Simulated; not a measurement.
Problem. Valence configurations of No I (all share [Rn]). Calculated with a radial shooting solver on a logarithmic mesh with Libxc functionals: scalar-relativistic Kohn-Sham, r2SCAN, spin-polarised, spherical densities, finite nucleus; open shells are filled with parallel spins first (spin-orbit coupling, left out, can overturn this in heavy ions); meta-GGA in the generalised Kohn-Sham scheme; Fermi nuclear charge, rms radius 5.9 fm (estimated from 0.836 A^(1/3) + 0.57 fm). Order these by energy: 5f14 7s2; 5f13 7s2 7p1; 5f12 7s1.5 7p2.5; 5f12 6d2 7s2; 5f13.5 7s1.5 7p1; 5f14 7s1 7p1; 5f13 6d1 7s2; 5f12 7s2 7p2; 5f14 7s1.5 7p0.5; 5f13 7s1 7p2.

Solution. From the lowest, in eV above it: 5f14 7s2 0.000; 5f14 7s1.5 7p0.5 1.603; 5f14 7s1 7p1 2.833; 5f13.5 7s1.5 7p1 5.160; 5f13 6d1 7s2 7.735; 5f13 7s2 7p1 8.384; 5f13 7s1 7p2 11.754; 5f12 6d2 7s2 18.536; 5f12 7s2 7p2 23.081; 5f12 7s1.5 7p2.5 25.207. NIST lists [Rn] 5f14 7s2 as the ground configuration; this level of theory agrees among the configurations tried. The energies are those of spherical high-spin densities, not of single terms.

Timing: 10 timed runs behind this needed 0.41 to 0.47 s of wall time each (median 0.45 s), on one thread (processor not recorded).
